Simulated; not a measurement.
Reactions of `C[O][Ga]([SH])[O][SiH3]`.

Computed with an electronic-structure code on PBE0-D4/def2-TZVP structures; ΔE is electronic, products minus reactants. CBS: MP2 limit from def2 TZ/QZ plus the TZ coupled-cluster correction, frozen cores. This one scheme is used for every species. Functionals use def2-TZVPP. For Br, Ga, Ge, Se outer-core shells are correlated without core-valence functions, which leaves a few kJ/mol of doubt a bond. Scalar relativity is left out up to krypton. One conformer a species, not always the lowest.

```csv
reaction,CCSD(T)/CBS(def2) (eV)
`C[O][Ga]([SH])[O][SiH3]` + `OB(Cl)CF` → `FCB(Cl)O[SiH3]` + `C[O][Ga]([OH])[SH]`,?
`C[O][Ga]([SH])[O][SiH3]` + `[OH][GeH2][SeH]` → `C[Se][GeH2][OH]` + `[OH][Ga]([SH])[O][SiH3]`,-0.60
`C[O][Ga]([SH])[O][SiH3]` + fluoromethane → `C[O][Ga]([F])[SH]` + `CO[SiH3]`,-0.08
`C[O][Ga]([SH])[O][SiH3]` + `CC(O)(S)S` → `OC([SiH3])(S)S` + `C[O][Ga]([SH])[O]C`,?
`C[O][Ga]([SH])[O][SiH3]` + `[ZnH][Br]` → `C[O][Ga]([SH])[Br]` + `[SiH3][O][ZnH]`,0.25
`C[O][Ga]([SH])[O][SiH3]` + `[OH][Al]([Cl])[Br]` → `[SiH3][O][Al]([Cl])[Br]` + `C[O][Ga]([OH])[SH]`,-0.09
`C[O][Ga]([SH])[O][SiH3]` + `N[SiH](N)S` → `CN[SiH](N)S` + `[OH][Ga]([SH])[O][SiH3]`,-0.22
`C[O][Ga]([SH])[O][SiH3]` + `N[SiH2][SiH2]Cl` → `[SiH3]N[SiH2][SiH2]Cl` + `C[O][Ga]([OH])[SH]`,?
`C[O][Ga]([SH])[O][SiH3]` + `C[CH2][AlH][AlH2]` → `C[CH2][AlH][AlH][SiH3]` + `C[O][Ga]([OH])[SH]`,0.90
`C[O][Ga]([SH])[O][SiH3]` + `COC(N)O` → `C[O][Ga]([SH])[O]C` + `NC(O)O[SiH3]`,0.33
```

Q: Fill in the missing values. (Best estimate.)

A: The calculation gave: `C[O][Ga]([SH])[O][SiH3]` + `OB(Cl)CF` → `FCB(Cl)O[SiH3]` + `C[O][Ga]([OH])[SH]`: -0.01 eV; `C[O][Ga]([SH])[O][SiH3]` + `CC(O)(S)S` → `OC([SiH3])(S)S` + `C[O][Ga]([SH])[O]C`: +2.09 eV; `C[O][Ga]([SH])[O][SiH3]` + `N[SiH2][SiH2]Cl` → `[SiH3]N[SiH2][SiH2]Cl` + `C[O][Ga]([OH])[SH]`: +0.47 eV.

Largest T1 diagnostic: 0.016, for `[SiH3][O][ZnH]`.

Wall-clock times of runs on species here (3 to 15 atoms): PBE0-D4/def2-TZVPP single point (26 runs), 0.55 to 10 s each on 2 to 4 threads, plus one NVIDIA H100 GPU for 2 of the runs; PBE0-D4/def2-TZVP vibrational analysis (15 runs), 7.5 s to 4.2 min each on 2 to 4 threads, plus one NVIDIA H100 GPU for 2 of the runs. They ran on various AMD EPYC, Arm Neoverse and Intel Xeon processors (where recorded). Some hosts and some GPUs were shared with other jobs. The program was a development build.
